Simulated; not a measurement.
Relaxation of CH$_{7}$BFSi (11 atoms, charge 0, multiplicity 2), to a largest force component of 0.03 eV/Å in at most 50 steps.

The calculation used UKS BHLYP-D4/def2-SVP.

```xyz
11
Properties=species:S:1:pos:R:3:forces:R:3
B 0.108 -0.018 -0.445 0.16 -0.01 -0.39
H -0.005 0.002 1.952 -0.01 0.00 -0.10
F 1.159 0.000 -1.227 -0.14 0.00 0.10
C -1.357 0.001 -0.975 -0.02 0.00 0.05
H -1.873 -0.905 -0.640 0.00 0.00 0.00
H -1.901 0.842 -0.531 0.00 0.00 0.00
H -1.419 0.066 -2.067 0.02 0.00 0.00
Si -0.017 0.003 3.425 0.00 0.00 0.37
H -0.773 -1.169 3.929 0.00 0.00 -0.01
H 1.373 -0.064 3.935 0.00 0.00 0.00
H -0.658 1.241 3.930 0.00 0.00 -0.01
```

**Question.** Where does it end, and by what steps?

**Answer.** The run converged. The force dipped under the threshold on the way, but the program's further checks kept it going. After 40 steps the energy has fallen by 0.154 eV; H2 moved furthest, 1.48 Å.

```tsv
step	energy less start (eV)	largest force component (eV/Å)	accepted
0	0.0000	0.394	yes
2	-0.0731	0.151	yes
4	-0.0818	0.126	yes
6	-0.0841	0.051	yes
8	-0.0866	0.060	yes
10	-0.0881	0.375	yes
12	-0.0960	0.172	yes
14	-0.1004	0.216	yes
16	-0.1061	0.309	yes
18	-0.1141	0.283	yes
20	-0.1232	0.193	yes
22	-0.1304	0.197	yes
24	-0.1422	0.066	yes
26	-0.1484	0.106	yes
28	-0.1511	0.047	yes
30	-0.1524	0.031	yes
32	-0.1531	0.100	yes
34	-0.1536	0.031	yes
36	-0.1539	0.050	yes
38	-0.1542	0.023	yes
40	-0.1544	0.026	yes
```

```xyz
11
Properties=species:S:1:pos:R:3
B 0.259 -0.254 -0.313
H -0.473 1.353 2.351
F 1.237 -0.088 -1.160
C -1.242 -0.170 -0.714
H -1.905 -0.676 -0.012
H -1.513 0.894 -0.717
H -1.404 -0.555 -1.728
Si -0.154 0.167 3.180
H -0.962 -0.988 2.725
H 1.289 -0.147 3.083
H -0.495 0.465 4.592
```

Whether the end is a true minimum wasn't checked by a vibrational analysis.

Time of the run: 79 s on 4 threads of Intel(R) Xeon(R) Platinum 8259CL CPU @ 2.50GHz (Skylake/Cascade Lake) (shared host), peak memory 0.28 GiB.
